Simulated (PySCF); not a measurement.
Structure problem from calculated spectra and properties.

Elements present: B, C and H. Monoisotopic mass: 55.0725 u (electron mass counted); charge -1.

| Quantity | Value |
| --- | --- |
| Couplings | largest of the computed one-bond spin–spin couplings (means over like bonds): 13C–1H +163.8, 13C–1H +148.0, 13C–1H +127.1 (×3), 11B–1H +89.4 (×3), 13C–13C +66.8, 13C–11B +54.2, 13C–13C +32.0 Hz [B3LYP/pcJ-1, spin–dipole term left out for some pairs] |
| Rotational structure | rotational constants A, B, C: 9.021, 7.748, 4.431 GHz [PBE0-D3(BJ)/def2-SVP] |
| NMR, other nuclei | isotropic shieldings of nuclei other than C and H, by class: 133 (1 B) ppm [GIAO PBE0/pcSseg-1] |
| 1H NMR | chemical shifts (computed TMS as zero) by class: 4.47 (1 H), 4.41 (1 H), 1.65 (3 H), 1.17 (3 H) ppm [GIAO PBE0/pcSseg-1] |
| 13C NMR | chemical shifts (computed TMS as zero) by class: 186.0 (1 C), 106.7 (1 C), 34.0 (1 C) ppm [GIAO PBE0/pcSseg-1] |

Gas-phase values; electronic properties from PySCF, density fitting. Levels stand in brackets. Isolated species at its PBE0-D3(BJ)/def2-SVP geometry, gas phase. The geometry's basis has no diffuse functions, a weakness for an anion. No diffuse functions stand in pcJ-1 and pcSseg-1, which bears on an anion's orbital energies. NMR classes are plain means over equivalent atoms (diastereotopic ones count apart unless rotation or inversion swaps them), as if these changed places fast.

Q: Which formula fits the mass and the elements?

A: C3H8B (calculated 55.0725). No other formula that holds each of these elements comes within 0.0003 u with a fitting electron parity and a possible valence count.

Q: Give a SMILES that accounts for the data.

A: Numbering: `[BH3-:1][C:2](=[CH2:3])[CH3:4]`. 3 carbons fall into 3 classes; from least to most shielded: fully substituted alkene carbon [C2] (186.0 ppm), terminal =CH2 carbon [C3] (106.7 ppm), allylic carbon [C4] (34.0 ppm). Hydrogen classes from least to most shielded: 1 H on a terminal =CH2 carbon, C3 (4.47 ppm), 1 H on a terminal =CH2 carbon, C3 (4.41 ppm), 3 H on an allylic carbon, C4 (1.65 ppm, a mean of values up to 0.9 ppm apart in this geometry), 3 H on a four-coordinate boron, B1 (1.17 ppm). The other shieldings belong to: 133 ppm, four-coordinate boron [B1]. The couplings run between: +163.8 Hz, terminal =CH2 carbon [C3] and its hydrogen; +148.0 Hz, terminal =CH2 carbon [C3] and its hydrogen; +127.1 Hz, allylic carbon [C4] and its hydrogen (with 2 like pairs); +89.4 Hz, four-coordinate boron [B1] and its hydrogen (with 2 like pairs); +66.8 Hz, fully substituted alkene carbon [C2] and terminal =CH2 carbon [C3]; +54.2 Hz, fully substituted alkene carbon [C2] and four-coordinate boron [B1]; +32.0 Hz, fully substituted alkene carbon [C2] and allylic carbon [C4]. The optimised geometry has point group Cs and is an asymmetric top. Structure: `[BH3-]C(=C)C`. Computed isomers that give other values at the same levels: `[BH3-]CC=C` (13C chemical shifts (computed TMS as zero) by class: 170.8 (1 C), 96.7 (1 C), 36.4 (1 C) ppm); `C=C[BH2-]C` (13C chemical shifts (computed TMS as zero) by class: 186.7 (1 C), 108.8 (1 C), 7.2 (1 C) ppm); `[BH3-]C1CC1` (13C chemical shifts (computed TMS as zero) by class: 7.8 (2 C), 5.5 (1 C) ppm). The assignments are read from this structure; whether some other isomer fits the data as well wasn't checked.

Wall-clock times with 12 atoms in the input: PBE0/pcSseg-1 NMR shielding (4 runs), 5.8 to 6.4 s each; PBE0-D3(BJ)/def2-SVP geometry optimisation, 9.8 s; B3LYP/pcJ-1 indirect spin-spin coupling, 14 s. They ran on one thread (processor not recorded). Each time covers all that its run computed.
